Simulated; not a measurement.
Md+, 100 electrons, occupied as [Rn] 5f13 7s1 (the NIST ground configuration).

Method: Dirac Kohn-Sham, RPBE, spin-unpolarised, spherical densities, finite nucleus; open shells fill j = l - 1/2 first; Fermi nuclear charge, rms radius 5.89 fm (estimated from 0.836 A^(1/3) + 0.57 fm); computed with a radial shooting solver on a logarithmic mesh with Libxc functionals.

Energy parts (Ry):
total: -71623.6936
kinetic: 92851.7478
electron-nucleus: -189651.4892
Hartree: 26321.6315
exchange-correlation: -1145.5837

Orbitals (lengths in bohr, moments of r in powers of bohr; <r^-3> diverges for s and p1/2; r(max) is where P^2 peaks):
| orbital | occ. | eigenvalue (Ry) | <1/r> | <r^4> | <r^-3> | r(max) | small-component weight |
|---|---|---|---|---|---|---|---|
| 1s1/2 | 2 | -10714.23 | 146.4 | 1.173e-07 | - | 0.006778 | 1.59e-01 |
| 2s1/2 | 2 | -2076.147 | 37.90 | 0.00001510 | - | 0.04183 | 3.82e-02 |
| 2p1/2 | 2 | -2011.836 | 37.99 | 8.325e-06 | - | 0.02891 | 3.85e-02 |
| 2p3/2 | 4 | -1559.236 | 25.41 | 0.00001881 | 49880 | 0.03909 | 3.11e-02 |
| 3s1/2 | 2 | -539.3596 | 13.61 | 0.0005365 | - | 0.1188 | 1.33e-02 |
| 3p1/2 | 2 | -509.1706 | 13.55 | 0.0004450 | - | 0.1092 | 1.33e-02 |
| 3p3/2 | 4 | -402.3666 | 10.21 | 0.0008031 | 12900 | 0.1292 | 1.11e-02 |
| 3d3/2 | 4 | -354.9084 | 10.11 | 0.0004956 | 2318 | 0.09855 | 1.10e-02 |
| 3d5/2 | 6 | -334.5488 | 9.509 | 0.0005824 | 1678 | 0.1037 | 1.05e-02 |
| 4s1/2 | 2 | -144.7469 | 5.839 | 0.01041 | - | 0.2633 | 5.00e-03 |
| 4p1/2 | 2 | -130.5895 | 5.736 | 0.01031 | - | 0.2583 | 4.91e-03 |
| 4p3/2 | 4 | -101.4681 | 4.594 | 0.01735 | 3585 | 0.2959 | 4.07e-03 |
| 4d3/2 | 4 | -79.15024 | 4.421 | 0.01725 | 616.8 | 0.2824 | 3.85e-03 |
| 4d5/2 | 6 | -74.00966 | 4.209 | 0.01976 | 433.0 | 0.2927 | 3.66e-03 |
| 4f5/2 | 6 | -44.60039 | 3.974 | 0.01815 | 112.9 | 0.2438 | 3.31e-03 |
| 4f7/2 | 8 | -43.16388 | 3.894 | 0.01935 | 104.2 | 0.2482 | 3.24e-03 |
| 5s1/2 | 2 | -33.63695 | 2.655 | 0.1681 | - | 0.5346 | 1.75e-03 |
| 5p1/2 | 2 | -27.73871 | 2.544 | 0.1929 | - | 0.5447 | 1.64e-03 |
| 5p3/2 | 4 | -20.14393 | 2.104 | 0.3300 | 928.1 | 0.6192 | 1.32e-03 |
| 5d3/2 | 4 | -11.51686 | 1.885 | 0.5048 | 137.3 | 0.6539 | 1.10e-03 |
| 5d5/2 | 6 | -10.39816 | 1.798 | 0.5910 | 94.34 | 0.6771 | 1.03e-03 |
| 6s1/2 | 2 | -5.00854 | 1.096 | 4.203 | - | 1.122 | 4.18e-04 |
| 6p1/2 | 2 | -3.25464 | 0.9704 | 6.877 | - | 1.214 | 3.33e-04 |
| 6p3/2 | 4 | -2.11330 | 0.7742 | 15.32 | 126.4 | 1.439 | 2.23e-04 |
| 5f5/2 | 6 | -0.97352 | 1.266 | 4.662 | 13.10 | 0.7971 | 5.51e-04 |
| 5f7/2 | 7 | -0.81620 | 1.221 | 5.980 | 11.57 | 0.8147 | 5.18e-04 |
| 7s1/2 | 1 | -0.69888 | 0.3585 | 291.0 | - | 2.994 | 4.69e-05 |

The highest occupied level is 7s1/2 at -9.509 eV. For comparison, the ionisation energy in NIST's Atomic Spectra Database is 12.4 eV (semi-empirical). In exact Kohn-Sham theory the highest level is minus the ionisation energy, but local and semilocal functionals leave it too shallow, through self-interaction and a potential that decays too fast; potentials with the right tail come closer. The electron density at the nucleus is 1.329e+07 e/bohr^3. The density falls to 0.001 e/bohr^3 at r = 4.33 bohr. Summed over all electrons, <r^2> = 66.45 bohr^2, which gives a Langevin (diamagnetic) susceptibility term of -52.6 x 10^-6 cm^3/mol.

Beside tabulated values, note that spin-unpolarised runs miss the spin-polarisation part of the exchange energy of open shells.

The calculation behind this took 0.19 s (wall time) on one thread (processor not recorded).
